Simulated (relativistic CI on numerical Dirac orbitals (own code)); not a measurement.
**Electric-dipole transitions in Ac XVIII**

Method of calculation: Dirac-Coulomb-Breit CI, separate exchange-only KLI orbitals for each configuration, a model potential for QED, unscaled Slater integrals (own radial code, finite nucleus).

Configuration list (outside the closed core [Kr] 4d10 4f14): 5s2 5p6 5d4, 5s2 5p6 5d3 5f, 5s2 5p5 5d5, 5s2 5p6 5d3 6s, 5s2 5p6 5d3 5g, 5s 5p6 5d5, 5s2 5p6 5d3 6p, 5s2 5p5 5d4 5f, 5s2 5p6 5d2 5f 6s, 5s2 5p6 5d2 6s 6p, 5s2 5p6 5d3 6d, 5s2 5p5 5d4 5g, 5s 5p6 5d4 5f, 5s2 5p5 5d4 6s, 5s2 5p6 5d3 7s, 5s2 5p6 5d3 6f, 5s2 5p6 5d3 7p, 5s2 5p6 5d3 8s, 5s2 5p6 5d2 5f2, 5s2 5p6 5d 5f3, 5s2 5p6 5d 5f2 6s, 5s2 5p6 5d 5f2 5g, 5s2 5p6 5d 5f2 6p, 5s2 5p6 5d2 6s2, 5s2 5p6 5d 5f 6s2, 5s2 5p6 5d 5g 6s2, 5s2 5p6 5d 6s2 6p, 5p6 5d6, 5p5 5d7, 5s2 5p6 5d2 6p2, 5s2 5p6 5d 5f 6p2, 5s2 5p6 5d 6s 6p2, 5s2 5p6 5d 5g 6p2, 5s2 5p6 5d 6p3. Double excitations out of closed p, d and f shells are left out; levels of such configurations are missing from the list, as are those of other unlisted configurations, and high levels can miss mixing partners. These lack a partner that the ground configuration has and come out too high: 5s2 5p5 5d4 5f, 5s2 5p6 5d3 6d, 5s2 5p5 5d4 5g, 5s 5p6 5d4 5f, 5s2 5p5 5d4 6s.

| λ vac (Å) | Lower | Upper | A (s⁻¹) | gf | Branching (%) |
| --- | --- | --- | --- | --- | --- |
| 92.899 | 5s2 5p6 5d4 5D_1 [2] | 5s2 5p6 5d3 5f 5F°_2 [384] | 2.10e+11 | 1.36e+00 | 13.2 |
| 93.606 | 5s2 5p6 5d4 5D_1 [2] | 5s2 5p6 5d3 5f 3F°_2 [373] | 4.62e+11 | 3.04e+00 | 59.1 |
| 93.609 | 5s2 5p6 5d4 5D_2 [3] | 5s2 5p6 5d3 5f 1F°_3 [395] | 6.52e+11 | 5.99e+00 | 38.2 |
| 93.707 | 5s2 5p6 5d4 3F_4 [4] | 5s2 5p6 5d3 5f 3H°_4 [396] | 3.96e+11 | 4.69e+00 | 19.7 |
| 93.945 | 5s2 5p6 5d4 5D_2 [3] | 5s2 5p6 5d3 5f 3D°_2 [390] | 2.16e+11 | 1.43e+00 | 29.9 |
| 94.048 | 5s2 5p6 5d4 5D_2 [3] | 5s2 5p6 5d3 5f 1F°_3 [389] | 4.12e+11 | 3.83e+00 | 46.8 |
| 94.128 | 5s2 5p6 5d4 5D_1 [2] | 5s2 5p6 5d3 5f 3P°_0 [368] | 9.95e+11 | 1.32e+00 | 72.9 |
| 94.177 | 5s2 5p6 5d4 5D_3 [5] | 5s2 5p6 5d3 5f 3H°_4 [396] | 1.39e+12 | 1.66e+01 | 69.2 |
| 94.235 | 5s2 5p6 5d4 5D_3 [5] | 5s2 5p6 5d3 5f 1F°_3 [395] | 7.50e+11 | 6.99e+00 | 44.0 |
| 94.426 | 5s2 5p6 5d4 5D_1 [2] | 5s2 5p6 5d3 6p 3D°_2 [363] | 4.34e+11 | 2.90e+00 | 53.5 |
| 94.431 | 5s2 5p6 5d4 5D_1 [2] | 5s2 5p6 5d3 5f 5F°_1 [362] | 1.52e+12 | 6.08e+00 | 91.7 |
| 94.473 | 5s2 5p6 5d4 3P_0 [1] | 5s2 5p6 5d3 5f 3P°_1 [298] | 1.74e+12 | 6.98e+00 | 96.1 |
| 94.535 | 5s2 5p6 5d4 3F_4 [4] | 5s2 5p6 5d3 5f 3F°_4 [387] | 3.61e+11 | 4.35e+00 | 48.2 |
| 94.575 | 5s2 5p6 5d4 5D_3 [5] | 5s2 5p6 5d3 5f 3D°_2 [390] | 2.40e+11 | 1.61e+00 | 33.2 |
| 94.636 | 5s2 5p6 5d4 3F_4 [4] | 5s2 5p6 5d3 5f 3G°_5 [385] | 1.42e+12 | 2.09e+01 | 97.5 |
| 94.690 | 5s2 5p6 5d4 5D_2 [3] | 5s2 5p6 5d3 5f 5F°_2 [384] | 8.25e+11 | 5.55e+00 | 51.9 |
| 94.907 | 5s2 5p6 5d4 3F_4 [4] | 5s2 5p6 5d3 5f 3G°_5 [383] | 7.75e+11 | 1.15e+01 | 94.1 |
| 95.013 | 5s2 5p6 5d4 5D_3 [5] | 5s2 5p6 5d3 5f 3F°_4 [387] | 1.23e+11 | 1.50e+00 | 16.5 |
| 95.043 | 5s2 5p6 5d4 5D_2 [3] | 5s2 5p6 5d3 5f 3G°_3 [380] | 1.65e+11 | 1.56e+00 | 12.0 |
| 95.131 | 5s2 5p6 5d4 5D_2 [3] | 5s2 5p6 5d3 5f 3P°_1 [378] | 1.01e+12 | 4.09e+00 | 92.2 |
| 95.202 | 5s2 5p6 5d4 3F_4 [4] | 5s2 5p6 5d3 5f 3G°_3 [380] | 4.49e+11 | 4.27e+00 | 32.8 |
| 95.311 | 5s2 5p6 5d4 5D_1 [2] | 5s2 5p6 5d3 6p 3D°_1 [346] | 4.88e+11 | 1.99e+00 | 75.6 |
| 95.331 | 5s2 5p6 5d4 5D_3 [5] | 5s2 5p6 5d3 5f 5F°_2 [384] | 4.12e+11 | 2.81e+00 | 25.9 |
| 95.352 | 5s2 5p6 5d4 3F_4 [4] | 5s2 5p6 5d3 5f 3H°_4 [377] | 8.59e+11 | 1.05e+01 | 65.3 |
| 95.410 | 5s2 5p6 5d4 5D_1 [2] | 5s2 5p6 5d3 5f 5D°_0 [342] | 7.96e+11 | 1.09e+00 | 75.1 |
| 95.476 | 5s2 5p6 5d4 5D_2 [3] | 5s2 5p6 5d3 5f 3D°_1 [372] | 7.23e+11 | 2.96e+00 | 86.1 |
| 95.522 | 5s2 5p6 5d4 3F_4 [4] | 5s2 5p6 5d3 6p 3G°_4 [375] | 4.33e+11 | 5.33e+00 | 73.4 |
| 95.688 | 5s2 5p6 5d4 5D_3 [5] | 5s2 5p6 5d3 5f 3G°_3 [380] | 5.38e+11 | 5.17e+00 | 39.3 |
| 95.779 | 5s2 5p6 5d4 3P_0 [1] | 5s2 5p6 5d3 5f 3D°_1 [281] | 2.30e+11 | 9.49e-01 | 56.9 |
| 95.838 | 5s2 5p6 5d4 5D_3 [5] | 5s2 5p6 5d3 5f 3H°_4 [377] | 1.34e+11 | 1.66e+00 | 10.2 |
| 96.524 | 5s2 5p6 5d4 5D_3 [5] | 5s2 5p6 5d3 5f 3F°_2 [369] | 2.37e+11 | 1.65e+00 | 36.2 |
| 96.940 | 5s2 5p6 5d4 5D_3 [5] | 5s2 5p6 5d3 6p 3D°_2 [363] | 2.47e+11 | 1.74e+00 | 30.5 |
| 98.398 | 5s2 5p6 5d4 5D_2 [3] | 5s2 5p6 5d3 5f 3D°_3 [332] | 3.24e+11 | 3.30e+00 | 44.1 |
| 98.624 | 5s2 5p6 5d4 5D_3 [5] | 5s2 5p6 5d3 5f 5F°_4 [334] | 2.47e+11 | 3.24e+00 | 35.1 |
| 101.94 | 5s2 5p6 5d4 5D_4 [7] | 5s2 5p6 5d3 5f 5F°_5 [343] | 2.48e+11 | 4.25e+00 | 36.2 |
| 102.01 | 5s2 5p6 5d4 3H_5 [10] | 5s2 5p6 5d3 6p 3I°_6 [361] | 1.10e+11 | 2.23e+00 | 22.1 |
| 102.64 | 5s2 5p6 5d4 3H_6 [12] | 5s2 5p6 5d3 6p 3I°_6 [361] | 3.68e+11 | 7.56e+00 | 74.0 |
| 102.95 | 5s2 5p6 5d4 3G_3 [9] | 5s2 5p6 5d3 5f 5F°_4 [334] | 2.52e+11 | 3.60e+00 | 35.9 |
| 103.11 | 5s2 5p6 5d4 3H_5 [10] | 5s2 5p6 5d3 5f 5F°_5 [343] | 1.25e+11 | 2.19e+00 | 18.2 |
| 103.14 | 5s2 5p6 5d4 5D_4 [7] | 5s2 5p6 5d3 5f 3D°_3 [332] | 1.83e+11 | 2.04e+00 | 24.9 |
| 103.16 | 5s2 5p6 5d4 3G_4 [13] | 5s2 5p6 5d3 5f 3G°_4 [367] | 1.66e+11 | 2.39e+00 | 27.6 |
| 103.70 | 5s2 5p6 5d4 3H_6 [12] | 5s2 5p6 5d3 5f 3H°_6 [344] | 1.78e+11 | 3.74e+00 | 66.5 |
| 103.75 | 5s2 5p6 5d4 3H_6 [12] | 5s2 5p6 5d3 5f 5F°_5 [343] | 1.54e+11 | 2.73e+00 | 22.4 |
| 108.34 | 5s2 5p6 5d4 1I_6 [23] | 5s2 5p6 5d3 5f 1I°_6 [374] | 3.07e+11 | 7.02e+00 | 61.3 |
| 111.21 | 5s2 5p6 5d4 3H_6 [12] | 5s2 5p6 5d3 5f 3G°_5 [260] | 1.16e+11 | 2.37e+00 | 45.0 |

Terms are leading LS components. Brackets give the number of a level in order of energy, since labels repeat. The list gives strong lines, with weight on those to low levels, without lines whose two gauges differ by over a factor of 2.5, among the lowest 400 of 11259 levels, so that lines to higher ones, which can be the strongest, are missing. Levels whose partners in the same complex of configurations lie outside the list can be far off, and so can their lines. Rates are taken at the computed energies, electric ones in the length gauge.

At this charge energies of transitions that change n are usually good to better than 1 %, and those within a shell (Δn = 0) to a few per cent. Terms inside the open d or f shell come out 10 to 20 % too wide with unscaled integrals.

LS names give the leading component of a level, which can be under half, so a name can repeat, a term be missing and a line seem to break the LS rules.

The run behind this needed 18 s (wall time) on one thread of Arm Neoverse V1. The host was shared, so the time is rough.
